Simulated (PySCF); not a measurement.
A GIAO shielding run with PySCF 2.14 (density fitting, non-relativistic, gas phase) on `InChI=1S/C4H6O2S2Si/c5-4(6)1-3(2-7)8-9/h1H2,9H3,(H,5,6)`:

```
$ OMP_NUM_THREADS=1 python probes_run.py task.json out

{"job": {"kind": "nmr", "xc": "PBE0", "basis": "pcSseg-1"}, "charge": 0, "multiplicity": 1}
O      0.864188    -1.214504    -0.392914
C      1.366006    -0.588737     0.504901
O      2.567019    -0.884066     0.999340
C      0.743204     0.596273     1.205161
C     -0.355425     1.190709     0.382357
C     -0.291548     2.206417    -0.425422
S     -0.349683     3.415868    -1.407473
S     -1.972763     0.416601     0.429712
Si    -1.807246    -1.074707    -1.148852
H      2.950408    -1.654030     0.548088
H      0.328251     0.241899     2.153109
H      1.523313     1.327688     1.422486
H     -0.970640    -0.493017    -2.178595
H     -3.203783    -1.149841    -1.569208
H     -1.395715    -2.328564    -0.544601
```

Hardware: 1 thread of an Arm Neoverse V2, shared host. The job also computes population analyses, field gradients.

(1) How large is the calculation?

(2) How long does it take, and how much memory does it need?

Answers

(1) 92 electrons, 204 basis functions and 1129 auxiliary functions.

(2) 41 s of wall time, with 16 SCF cycles and 5 response iterations; peak memory 0.92 GiB. Times on a shared host scatter by some tens of per cent.
